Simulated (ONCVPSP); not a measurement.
How hard is this Au (Z = 79) ONCV potential?

Au (Z = 79), optimised norm-conserving Vanderbilt (ONCV), made with ONCVPSP 4.0.1 (PBEsol, scalar-relativistic). Core [Kr] 4d10 4f14, reference 5s2 5p6 5d9 (charge +2). Waves: 5s: rc 1.55 bohr, ncon 4, nbas 7, qcut 9.9 1/bohr, 1 projector; 5p: rc 1.05 bohr, ncon 4, nbas 7, qcut 8.8 1/bohr, 1 projector; 5d: rc 1.45 bohr, ncon 5, nbas 8, qcut 7.7 1/bohr, 1 projector. Local part: polynomial inside 0.85 bohr (lpopt 5, dvloc0 0 Ha). Core correction: polynomial model core, fcfact 0.6.

Question: For each optimised wave give the share of its norm inside rc, the residual kinetic energy above qcut (Ha) and the cutoffs (Ha) for errors of 10, 1, 0.1 and 0.01 mHa per electron.

Answer:

```json
{"wave": "5s", "norm inside rc": "0.967", "residual KE": "1.6e-07", "10 mHa": "24.4", "1 mHa": "31.0", "0.1 mHa": "36.5", "0.01 mHa": "41.2"}
{"wave": "5p", "norm inside rc": "0.520", "residual KE": "2.3e-03", "10 mHa": "32.5", "1 mHa": "56.2", "0.1 mHa": "117.8", "0.01 mHa": "137.0"}
{"wave": "5d", "norm inside rc": "0.540", "residual KE": "1.7e-04", "10 mHa": "15.9", "1 mHa": "20.0", "0.1 mHa": "50.0", "0.01 mHa": "100.9"}
```

The occupied waves need 56 Ha and 118 Ha for 1 and 0.1 mHa. Note: ghosts flagged at negative energy: s at -286.4 eV; GHOST(+) flagged for p at 22.5 eV. A true bound ghost makes a file unfit for plane-wave use. 2 of 4 tests not solved or not reliable.

The ONCVPSP run behind this took 2.2 s (wall time) on one thread (processor not recorded).
